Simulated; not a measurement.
Species: Lu4+. Configuration: [Xe] 4f13.

Calculated with a radial shooting solver on a logarithmic mesh with Libxc functionals: non-relativistic Kohn-Sham, r2SCAN, spin-polarised, spherical densities, point nucleus; open shells are filled with parallel spins first (spin-orbit coupling, left out, can overturn this in heavy ions); meta-GGA in the generalised Kohn-Sham scheme; relativity is left out, which matters for an element this heavy.

Energy parts (eV):
| part | energy |
|---|---|
| total | -376951.22 |
| kinetic | 376850.79 |
| electron-nucleus | -894415.21 |
| Hartree | 148375.87 |
| exchange-correlation | -7762.67 |

Orbitals (lengths in bohr, moments of r in powers of bohr; r(max) is where P^2 peaks):
orbital  occ.  eigenvalue (eV)   r(max)
1s up       1        -58589.73  0.01416
1s down     1        -58589.73  0.01416
2s up       1        -9598.865  0.07722
2s down     1        -9598.852  0.07722
2p up       3        -9178.979  0.06004
2p down     3        -9178.968  0.06004
3s up       1        -2203.608   0.2128
3s down     1        -2202.745   0.2127
3p up       3        -2011.282   0.2008
3p down     3        -2010.500   0.2008
3d up       5        -1653.680   0.1593
3d down     5        -1653.125   0.1592
4s up       1        -470.5058   0.4810
4s down     1        -469.2182   0.4810
4p up       3        -390.9708   0.4833
4p down     3        -389.6780   0.4833
4d up       5        -247.3762   0.4830
4d down     5        -246.0784   0.4830
4f up       7         -64.5574   0.4592
4f down     6         -63.3333   0.4597
5s up       1         -96.2091    1.119
5s down     1         -95.8042    1.121
5p up       3         -73.5227    1.207
5p down     3         -73.2113    1.210
5d up       0         -39.0320    1.496
5d down     0         -38.8699    1.501
6s up       0         -30.5003    2.642
6s down     0         -30.3896    2.648

The highest occupied level is 4f down at -63.333 eV. The spin density at the nucleus is 0.303 e/bohr^3 (1s -0.001, 2s -0.087, 3s -1.283, 4s 0.603, 5s 1.071). Virial ratio -V/T = 2.00027. For comparison, the ionisation energy in NIST's Atomic Spectra Database is 66.8 eV (semi-empirical). In exact Kohn-Sham theory the highest level is minus the ionisation energy, but local and semilocal functionals leave it too shallow, through self-interaction and a potential that decays too fast; potentials with the right tail come closer.

Run time: the run behind this needed 0.22 s (wall time) on one thread (processor not recorded).
